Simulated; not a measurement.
Species: Tm II. Configuration: [Xe] 4f13 6s1.

Calculated with a radial shooting solver on a logarithmic mesh with Libxc functionals: scalar-relativistic Kohn-Sham, PBE, spin-polarised, spherical densities, finite nucleus; open shells are filled with parallel spins first (spin-orbit coupling, left out, can overturn this in heavy ions); Fermi nuclear charge, rms radius 5.2256 fm.

Energy parts (eV):
total: -369143.78
kinetic: 401145.09
electron-nucleus: -906789.84
Hartree: 144255.89
exchange-correlation: -7754.92

Orbitals (lengths in bohr, moments of r in powers of bohr; <r^-3> diverges for s and p1/2):
1s up: occ. 1; eigenvalue (eV) -59282.03; <1/r> 79.07; <r> 0.02001; <r^4> 8.080e-07
1s down: occ. 1; eigenvalue (eV) -59282.02; <1/r> 79.07; <r> 0.02001; <r^4> 8.080e-07
2s up: occ. 1; eigenvalue (eV) -10007.73; <1/r> 18.42; <r> 0.08488; <r^4> 0.0001249
2s down: occ. 1; eigenvalue (eV) -10007.71; <1/r> 18.42; <r> 0.08488; <r^4> 0.0001249
2p up: occ. 3; eigenvalue (eV) -8838.149; <1/r> 16.97; <r> 0.07541; <r^-3> 15130; <r^4> 0.00009540
2p down: occ. 3; eigenvalue (eV) -8838.135; <1/r> 16.97; <r> 0.07541; <r^-3> 15130; <r^4> 0.00009540
3s up: occ. 1; eigenvalue (eV) -2254.489; <1/r> 6.800; <r> 0.2210; <r^4> 0.004693
3s down: occ. 1; eigenvalue (eV) -2254.053; <1/r> 6.801; <r> 0.2210; <r^4> 0.004691
3p up: occ. 3; eigenvalue (eV) -1900.202; <1/r> 6.342; <r> 0.2203; <r^-3> 3280; <r^4> 0.004970
3p down: occ. 3; eigenvalue (eV) -1899.766; <1/r> 6.343; <r> 0.2203; <r^-3> 3281; <r^4> 0.004967
3d up: occ. 5; eigenvalue (eV) -1462.461; <1/r> 6.009; <r> 0.1999; <r^-3> 433.2; <r^4> 0.003888
3d down: occ. 5; eigenvalue (eV) -1462.128; <1/r> 6.010; <r> 0.1998; <r^-3> 433.3; <r^4> 0.003884
4s up: occ. 1; eigenvalue (eV) -449.7706; <1/r> 2.872; <r> 0.4979; <r^4> 0.1140
4s down: occ. 1; eigenvalue (eV) -448.8692; <1/r> 2.872; <r> 0.4979; <r^4> 0.1140
4p up: occ. 3; eigenvalue (eV) -333.3372; <1/r> 2.625; <r> 0.5284; <r^-3> 741.8; <r^4> 0.1514
4p down: occ. 3; eigenvalue (eV) -332.4495; <1/r> 2.624; <r> 0.5285; <r^-3> 741.5; <r^4> 0.1514
4d up: occ. 5; eigenvalue (eV) -178.6375; <1/r> 2.318; <r> 0.5716; <r^-3> 82.36; <r^4> 0.2358
4d down: occ. 5; eigenvalue (eV) -177.7611; <1/r> 2.318; <r> 0.5718; <r^-3> 82.30; <r^4> 0.2363
4f up: occ. 7; eigenvalue (eV) -10.0994; <1/r> 1.691; <r> 0.8039; <r^-3> 11.45; <r^4> 3.043
4f down: occ. 6; eigenvalue (eV) -9.3004; <1/r> 1.686; <r> 0.8075; <r^-3> 11.39; <r^4> 3.056
5s up: occ. 1; eigenvalue (eV) -60.2892; <1/r> 1.078; <r> 1.230; <r^4> 4.380
5s down: occ. 1; eigenvalue (eV) -59.8003; <1/r> 1.076; <r> 1.231; <r^4> 4.387
5p up: occ. 3; eigenvalue (eV) -33.7954; <1/r> 0.8870; <r> 1.471; <r^-3> 89.95; <r^4> 9.774
5p down: occ. 3; eigenvalue (eV) -33.3570; <1/r> 0.8869; <r> 1.469; <r^-3> 89.75; <r^4> 9.674
6s up: occ. 1; eigenvalue (eV) -9.5232; <1/r> 0.3512; <r> 3.563; <r^4> 310.1
6s down: occ. 0; eigenvalue (eV) -8.5917; <1/r> 0.3572; <r> 3.509; <r^4> 291.7

The highest occupied level is 4f down at -9.300 eV. The density falls to 0.001 e/bohr^3 at r = 4.35 bohr. Summed over all electrons, <r^2> = 51.47 bohr^2, which gives a Langevin (diamagnetic) susceptibility term of -40.8 x 10^-6 cm^3/mol.

The run behind this needed 0.3 s of wall time on one thread (processor not recorded).
